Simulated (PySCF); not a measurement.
C2H9BS, charge -1, doublet, at the geometry of the source list (a state made from the parent by changing its charge; the spin is typed, not shown lowest) (in this run its highest filled SCF level lies above zero, so its values depend strongly on the basis, on diffuse functions most of all); R2SCAN/6-31G run with PySCF.

This input is right and runs as meant.

Here is a job for PySCF.
```python
from pyscf import gto, scf, dft

mol = gto.Mole()
mol.atom = '''
    B     1.34730000    0.34640000    1.03610000
    H     1.99600000   -0.59890000    1.33940000
    H     1.67340000    0.85920000    0.01360000
    H     1.16240000    1.10420000    1.92870000
    C    -0.10590000   -1.39340000   -0.81770000
    S    -0.43980000   -0.40620000    0.67400000
    C    -1.26640000    1.00750000   -0.12020000
    H     0.46300000   -0.79850000   -1.52590000
    H    -1.04480000   -1.72520000   -1.24930000
    H     0.48310000   -2.24900000   -0.50420000
    H    -0.61780000    1.42270000   -0.88580000
    H    -1.43840000    1.74880000    0.65330000
    H    -2.21200000    0.68250000   -0.54200000
'''
mol.basis = '6-31g'
mol.charge = -1
mol.spin = 1
mol.verbose = 4
mol.build()

mf = dft.UKS(mol)
mf.xc = 'r2scan'
mf.kernel()
mf.analyze()
```

It converges to -504.36266 Eh.

Edit:
```diff
 mol.charge = -1
-mol.spin = 1
 mol.build()
```

Q: What does the program do after this edit?

A: spin was left out for an open shell. The program stops before any SCF cycle: `RuntimeError: Electron number 43 and spin 0 are not consistent`.

Edit:
```diff
 mf.xc = 'r2scan'
+mf.max_cycle = 4
 mf.kernel()
```

Q: What does the program do after this edit?

A: max_cycle is too small for the SCF. The run doesn't converge: `SCF not converged.`.

Edit:
```diff
-    H    -1.04480000   -1.72520000   -1.24930000
+H    -1.04480000   -1.72520000
```

Q: Predict the outcome of the edited job.

A: The z coordinate of atom 9 was lost. The program stops before any SCF cycle: `ValueError: Coordinates error in H    -1.04480000   -1.72520000`.

Edit:
```diff
 mf = dft.UKS(mol)
-mf.xc = 'r2scan'
+mf.xc_code = 'r2scan'
 mf.kernel()
```

Q: What happens when this is run?

A: The functional was set on a name that is no attribute, so the default LDA ran. The run ends without an error, but with the wrong result: -502.00949 Eh against -504.36266 Eh for the correct input (2.35 Eh). Signs: functional in use LDA,VWN in place of r2scan.
